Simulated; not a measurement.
Zr I, 40 electrons, occupied as [Kr] 4d2 5s2. Method: scalar-relativistic Kohn-Sham, SCAN, spin-polarised, spherical densities, finite nucleus; open shells are filled with parallel spins first (spin-orbit coupling, left out, can overturn this in heavy ions); meta-GGA in the generalised Kohn-Sham scheme; Fermi nuclear charge, rms radius 4.2694 fm; computed with a radial shooting solver on a logarithmic mesh with Libxc functionals.

Local quantities along the radius. ELF = 1/(1 + alpha^2) is the electron localisation function; alpha = (tau - tau_W)/tau_unif compares the Pauli kinetic energy density with that of the uniform gas (summed over spins). tau is taken from the large components.

r (bohr)    ELF    alpha
0.00125   1.000  0.02106
0.001681  1.000  0.02100
0.002242  1.000  0.02151
0.003014  0.999  0.02277
0.004053  0.999  0.02506
0.005405  0.999  0.02880
0.007267  0.999  0.03527
0.00977   0.998  0.04664
0.01314   0.995  0.06811
0.01752   0.988   0.1111
0.02356   0.956   0.2133
0.03167   0.818   0.4720
0.04224   0.485    1.031
0.05679   0.304    1.513
0.07635   0.470    1.062
0.1018    0.730   0.6079
0.1369    0.752   0.5737
0.1841    0.428    1.156
0.2475    0.299    1.533
0.3301    0.646   0.7399
0.4438    0.779   0.5323
0.5967    0.532   0.9370
0.7958    0.191    2.055
1.07      0.613   0.7953
1.439     0.762   0.5585
1.919     0.411    1.196
2.58      0.199    2.008
3.468     0.490    1.021
4.663     0.673   0.6964
6.219     0.621   0.7807
8.361     0.231    1.826
11.24     0.012    8.913

On this mesh the ELF has minima near r = 0.057, 0.21, 0.80, 2.6 bohr, which separate the shells, and maxima near 0.12 (0.78), 0.44 (0.78), 1.2 (0.77), 5.4 (0.69).

Run time: the run behind this took 1.5 s (wall time) on one thread (processor not recorded).
